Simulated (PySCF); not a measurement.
C4H4BN, SMILES C(B1CN=C1)#C. Atoms are numbered in the order given.

```xyz
10

C      2.7154    -0.0100     0.3087
C      1.5210    -0.1037     0.0820
B      0.0465    -0.2606    -0.2215
C     -0.9615     0.6148    -0.9951
N     -1.7762     0.5161     0.0175
C     -1.2013    -0.7374     0.6420
H      3.7681     0.0727     0.5092
H     -1.0725     1.3720    -1.7810
H     -1.7619    -1.6127     0.2893
H     -1.1744    -0.7237     1.7425
```
Charge 0, spin multiplicity 1.

The structure is a stationary point at B3LYP-D3(BJ)/def2-SVP. The structure was generated by enumeration, and PubChem lists no compound with its InChIKey, so it may never have been made.

Two levels are set side by side: PBE/pcSseg-1 (PySCF) and B3LYP/pcSseg-1 (PySCF). GIAO shifts against BF3 (¹¹B), NH3 (¹⁵N), TMS (¹H), TMS (¹³C) at the same level; non-relativistic, no solvent, atoms listed together averaged. Differences are taken from unrounded values.

| quantity | B3LYP | PBE | PBE minus B3LYP |
|---|---|---|---|
| δ(¹³C) of C1 (ppm) | 117.4 | 117.0 | -0.4 |
| δ(¹³C) of C2 (ppm) | 89.6 | 92.0 | 2.4 |
| δ(¹¹B) of B3 (ppm) | 15.1 | 11.2 | -4.0 |
| δ(¹³C) of C4 (ppm) | 223.7 | 220.0 | -3.7 |
| δ(¹⁵N) of N5 (ppm) | 500.1 | 475.2 | -24.9 |
| δ(¹³C) of C6 (ppm) | 69.4 | 71.3 | 2.0 |
| δ(¹H) of H7 (ppm) | 3.74 | 3.77 | 0.03 |
| δ(¹H) of H8 (ppm) | 9.90 | 9.85 | -0.05 |

Rough cost on one machine, each run with all the roots and properties that it gave: B3LYP against PBE within a factor of 2.
